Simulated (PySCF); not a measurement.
One of the candidates below gave these computed data.

All candidates are C4H8F2Si.

* UV, first state: lowest singlet excitation: 6.38 eV (194 nm, f = 0.049) [TDDFT CAM-B3LYP/def2-SVPD]
* 13C NMR: chemical shifts (computed TMS as zero) by class: 120.1 (1 C), 40.8 (1 C), 1.4 (1 C), -2.4 (1 C) ppm [GIAO PBE0/pcSseg-1]
* Rotational structure: rotational constants A, B, C: 4.597, 1.179, 1.000 GHz [PBE0-D3(BJ)/def2-SVP]
* 1H NMR: chemical shifts (computed TMS as zero) by class: 5.72 (1 H), 2.79 (1 H), 2.66 (1 H), 2.38 (1 H), 0.99 (1 H), 0.81 (1 H), 0.55 (1 H), 0.25 (1 H) ppm [GIAO PBE0/pcSseg-1]
* Polarisability: 76.5 au [CAM-B3LYP/def2-SVPD]
* Dipole: 2.27 D [CAM-B3LYP/def2-SVPD]
* NMR, other nuclei: isotropic shieldings of nuclei other than C and H, by class: 305 (1 F), 312 (1 F), 485 (1 Si) ppm [GIAO PBE0/pcSseg-1]

Electronic properties: PySCF, gas phase, density fitting. Levels stand in brackets. The structure is a single PBE0-D3(BJ)/def2-SVP conformer in the gas phase; no vibrational or solvent corrections. NMR classes are plain means over equivalent atoms (diastereotopic ones count apart unless rotation or inversion swaps them), as if these changed places fast.

Task: Which candidate is it?
A. `FC(F)C[C@H]1C[SiH2]1`
B. `F[C@@H]1CC[C@@H](F)[SiH2]1`
C. `FC(F)[C@@H]1CC[SiH2]1`
D. `F[C@@H]1CC[SiH2][C@H]1F`

Result: A. It is `FC(F)C[C@H]1C[SiH2]1`. Numbering: `[F:1][CH:2]([F:3])[CH2:4][C@H:5]1[CH2:6][SiH2:7]1`. Its formula, C4H8F2Si, gives 1 degree of unsaturation: 1 ring and 0 π bonds in the structure found. 4 carbons fall into 4 classes; from least to most shielded: CHF2 carbon [C2] (120.1 ppm), chain CH2 carbon [C4] (40.8 ppm), ring sp3 carbon bound to silicon [C5] (1.4 ppm), ring sp3 carbon bound to silicon [C6] (-2.4 ppm). Hydrogen classes from least to most shielded: 1 H on a CHF2 carbon, C2 (5.72 ppm), 1 H on an SiH2 silicon, Si7 (2.79 ppm), 1 H on an SiH2 silicon, Si7 (2.66 ppm), 1 H on a chain CH2 carbon, C4 (2.38 ppm), 1 H on a chain CH2 carbon, C4 (0.99 ppm), 1 H on an sp3 carbon bound to silicon, C6 (0.81 ppm), 1 H on an sp3 carbon bound to silicon, C5 (0.55 ppm), 1 H on an sp3 carbon bound to silicon, C6 (0.25 ppm). The other shieldings belong to: 305 ppm, fluorine of a CF2 group [F3]; 312 ppm, fluorine of a CF2 group [F1]; 485 ppm, SiH2 silicon [Si7]. The optimised geometry has point group C1 and is an asymmetric top.

The others, at the same levels:
- `F[C@@H]1CC[SiH2][C@H]1F` fails: its computed 13C shifts are 96.4 (1 C), 89.0 (1 C), 31.7 (1 C), 1.7 (1 C) ppm, 1H shifts are 4.98 (1 H), 4.82 (1 H), 4.29 (1 H), 4.24 (1 H), 2.31 (1 H), 1.60 (1 H), 1.02 (1 H), 0.93 (1 H) ppm and lowest singlet excitation is 7.47 eV (166 nm, f = 0.014) (against 6.38 eV).
- `F[C@@H]1CC[C@@H](F)[SiH2]1` fails: it has 2 carbon classes against 4; its computed 13C shifts are 88.1 (2 C), 35.6 (2 C) ppm, 1H shifts are 5.05 (2 H), 4.34 (2 H), 2.27 (2 H), 1.67 (2 H) ppm and lowest singlet excitation is 7.33 eV (169 nm, f = 0.014) (against 6.38 eV).
- `FC(F)[C@@H]1CC[SiH2]1` fails: its computed 13C shifts are 122.0 (1 C), 31.7 (1 C), 25.0 (1 C), 7.2 (1 C) ppm, 1H shifts are 5.70 (1 H), 4.85 (1 H), 4.67 (1 H), 2.47 (1 H), 2.10 (1 H), 1.93 (1 H), 1.22 (1 H), 0.96 (1 H) ppm and lowest singlet excitation is 7.26 eV (171 nm, f = 0.024) (against 6.38 eV).

Each candidate is one conformer, not necessarily the lowest. The conformers computed, where there is a choice (atom-mapped SMILES and torsion angles):
- `[F:1][CH:2]([F:3])[CH2:4][C@H:5]1[CH2:6][SiH2:7]1`: F1–C2–C4–C5 66°, C2–C4–C5–C6 -159°
- `[F:1][CH:2]([F:3])[C@@H:4]1[CH2:5][CH2:6][SiH2:7]1`: F1–C2–C4–C5 176°

The conformers of `F[C@@H]1CC[SiH2][C@H]1F` and `F[C@@H]1CC[C@@H](F)[SiH2]1` aren't listed.

Wall time of the runs with 15 atoms in the input: PBE0/pcSseg-1 NMR shielding (4 runs), 22 to 38 s each; PBE0-D3(BJ)/def2-SVP geometry optimisation, 1.9 min; TDDFT CAM-B3LYP/def2-SVPD (4 runs), 2.5 to 8.1 min each. They ran on one thread of Arm Neoverse N1 or Arm Neoverse V1. This isn't a like-for-like benchmark. The hosts were shared with other jobs, which can slow a run.
